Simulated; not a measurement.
The astatine ion At28+, configuration [Kr] 4d10 4f11. All-electron calculation, scalar-relativistic Kohn-Sham, SCAN, spin-polarised, spherical densities, finite nucleus; open shells are filled with parallel spins first (spin-orbit coupling, left out, can overturn this in heavy ions); meta-GGA in the generalised Kohn-Sham scheme; Fermi nuclear charge, rms radius 5.5391 fm. Program: a radial shooting solver on a logarithmic mesh with Libxc functionals.

Unscreened Slater integrals over Kohn-Sham orbitals (hartree). They are taken over the spin-up orbitals.

F0(4f,4f): 2.3824
F2(4f,4f): 1.2423
F4(4f,4f): 0.80560
F6(4f,4f): 0.58771
F0(4f,4d): 2.3274
F2(4f,4d): 1.1656
F4(4f,4d): 0.75796
G1(4f,4d): 1.2685
G3(4f,4d): 0.84955
G5(4f,4d): 0.61656
F0(4f,4p): 2.3603
F2(4f,4p): 1.1998
G2(4f,4p): 1.0028
G4(4f,4p): 0.72012
F0(4d,4d): 2.3077
F2(4d,4d): 1.1807
F4(4d,4d): 0.79919
F0(4d,4p): 2.3366
F2(4d,4p): 1.2039
G1(4d,4p): 1.5142
G3(4d,4p): 0.96147
F0(4p,4p): 2.3712
F2(4p,4p): 1.2414

Derived for the open shells (J is the average intra-shell exchange parameter used in DFT+U). 4f: F4/F2 = 0.648, F6/F2 = 0.473, J = (286 F2 + 195 F4 + 250 F6)/6435 = 0.1025 hartree.

Time and hardware: the calculation behind this took 0.23 s of wall time on one thread (processor not recorded).
